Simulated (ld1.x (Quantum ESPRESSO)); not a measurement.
## Varying the TM potential for Ra

Base potential:

ld1.x (Quantum ESPRESSO) 7.5 input, shortened:

```
&input
   title='Ra', zed=88., rel=1, dft='PZ', iswitch=3,
   config='[Rn] 6d0.5 7s1.5 7p0'
 /
 &inputp
   pseudotype=2, tm=.true., lloc=2,
   nlcc=.true., new_core_ps=.true.
 /
3
6S  1  0   2.00   0.00  1.85  1.85  0.0
6P  2  1   6.00   0.00  3.50  3.50  0.0
6D  3  2   0.50   0.00  4.20  4.20  0.0
 &test
   configts(1)='6s2 6p6 6d0.5 7s1.5 7p0'
 /
```

Occupied shells without a wave of their own: 7s. They enter only through the test configuration that unscreens the potential, and ld1.x also counts them in the model core charge.

All-electron outer shells of the reference configuration (LDA (PZ), scalar-relativistic, ld1.x):

```csv
shell,level (eV),outermost node (bohr),outermost maximum (bohr)
5p,-159.34,0.43,0.77
5d,-68.98,0.46,0.88
6s,-34.92,0.86,1.51
6p,-16.46,0.98,1.84
7s,-3.34,2.00,4.05
6d,-1.33,1.22,3.07
7p,-1.04,2.57,5.81
```

Cutoffs, loose and tight: the cutoffs (Ry, on a coarse ladder) from which the occupation-weighted sum of valence levels, in a spherical-Bessel basis at the reference potential, stays within 10 and 1 mRy of its value at 400 Ry. They do not see the model core or the augmentation charge, which bear on the density cutoff. Test errors are all-electron minus pseudo excitation energies from the reference, over the configurations 6s2 6p6 6d0 7s2 7p0; 6s2 6p6 6d0 7s1 7p0; 6s2 6p6 6d0 7s0 7p0; 6s2 6p6 6d0 7s1.5 7p0; 6s2 6p6 6d0 7s1 7p1; 6s2 6p6 6d0 7s0 7p1; 6s2 6p6 6d1 7s1 7p0 (two spin-polarised tests are not counted in the largest error). A dash means not determined; rows that change the core or the reference have their own tests.

With those shells counted twice in exchange and correlation these files are broken, and their errors move erratically; no question is asked of them.

| change | outcome | cutoff, loose | cutoff, tight | bound ghosts | largest test error (meV) |
| --- | --- | --- | --- | --- | --- |
| base | generated, misses its reference levels by 0.42 eV | 40 Ry | 70 Ry | none | -1784 |
| all radii but the core radius scaled by about 0.79 (s 1.46, p 2.78, d 3.34 bohr) | generated, misses its reference levels by 0.34 eV | 60 Ry | 120 Ry | none | -1540 |
| all radii but the core radius scaled by about 0.91 (s 1.68, p 3.18, d 3.82 bohr) | generated, misses its reference levels by 0.44 eV | 40 Ry | 70 Ry | none | -1895 |
| all radii but the core radius scaled by about 1.04 (s 1.92, p 3.62, d 4.36 bohr) | generated, misses its reference levels by 0.38 eV | 35 Ry | 70 Ry | none | -1662 |
| all radii but the core radius scaled by about 1.11 (s 2.06, p 3.90, d 4.68 bohr) | generated, misses its reference levels by 0.35 eV | 35 Ry | 55 Ry | none | -1554 |
| all radii but the core radius scaled by about 1.21 (s 2.24, p 4.26, d 5.10 bohr) | generated, misses its reference levels by 0.38 eV | 30 Ry | 45 Ry | none | -1589 |
| all radii but the core radius scaled by about 1.35 (s 2.50, p 4.74, d 5.70 bohr) | generated, misses its reference levels by 0.54 eV | 15 Ry | 30 Ry | none | -1971 |

Reading the sweep of the scale of all radii but the core radius (base = 1) (base included, trends over the rows without a ghost): The loose cutoff falls from 60 Ry at 0.79 to 15 Ry at 1.35. A larger radius leaves more room for a smooth pseudo-wave, so fewer plane waves are needed; a smaller one forces it to follow the all-electron wave where it bends sharply. The median size of the test errors (rows with all tests solved) is not monotonic: lowest 184.8 meV at 1.11, highest 275.0 meV at 1.35.

Time and hardware: 7 timed runs behind this took 3.2 to 3.5 s of wall time each (median 3.4 s), on one thread (processor not recorded).
